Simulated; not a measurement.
Abridged output of a molecular run:

```
Functional definition: HF
1015 factors; integrals over basis functions are off by at most 1.4e-3 eV
mean field evaluation 1: about -10437.6546 eV, gradient 3.1e1 eV
mean field evaluation 2: about -10437.7682 eV, gradient 3.1e1 eV
mean field evaluation 4: about -10440.0294 eV, gradient 2.9e0 eV
mean field evaluation 8: about -10440.0659 eV, gradient 2.3e-1 eV
mean field -10440.06613992 eV, -383.6653541110 hartree, gradient 2.7e-6 eV, S^2 0.000000; 0 other end points of the search recorded, 0 dependent functions left out
7 core orbitals not correlated: weight in the atoms' cores, before any rotation towards them, 1.000 or more for the frozen orbitals, at most 0.000 for the correlated occupied ones
reference -10440.06613992 eV, -383.6653541110 hartree; 17, 17 occupied and 69, 69 virtual orbitals, 1015 factors
second order -15.97206339 eV of doubles, -0.00000000 eV of singles
cycle   1  -16.48413511 eV  change   -5.1e-1 eV  update   9.7e-2
cycle   2  -16.93108836 eV  change   -4.5e-1 eV  update   3.0e-2
cycle   3  -17.04225232 eV  change   -1.1e-1 eV  update   1.7e-2
cycle   4  -17.04076651 eV  change    1.5e-3 eV  update   4.4e-3
cycle   5  -17.03839732 eV  change    2.4e-3 eV  update   2.4e-3
cycle   6  -17.03835580 eV  change    4.2e-5 eV  update   8.6e-4
cycle   7  -17.03820339 eV  change    1.5e-4 eV  update   3.9e-4
cycle   8  -17.03809394 eV  change    1.1e-4 eV  update   1.6e-4
cycle   9  -17.03811514 eV  change   -2.1e-5 eV  update   6.0e-5
cycle  10  -17.03814915 eV  change   -3.4e-5 eV  update   2.6e-5
perturbative correction -0.43315749 eV, -0.0159182442 hartree
Total energy: -10457.53744656 eV, -384.3074127877 hartree
```

Its atoms:

Cartesian coordinates in Å:
```
N -1.040 0.033 -1.019
C -0.608 -0.136 0.302
F -0.616 -1.513 0.716
In 1.466 0.498 0.592
H -1.996 -0.261 -1.183
H -0.430 -0.381 -1.709
H -1.313 0.351 0.978
H 1.982 1.332 2.008
H 2.553 0.077 -0.686
```

**Question.** Which basis set was used?
A. cc-pV(Q+d)Z
B. def2-QZVPP
C. def2-SVP
D. def2-SVPD

**Answer.** C. It gives 93 functions.

**Question.** Write the keys of the input that set method, charge and spin (a neutral closed shell needs none for the last two).

**Answer.** 
```yaml
correlation: {method: ccsd_t}
```

Wall-clock time of a run on this molecule (9 atoms): CCSD(T)/def2-SVP single point, 4.5 s. It ran on 4 threads of Arm Neoverse V1. The host was shared with other jobs. The program was a development build.
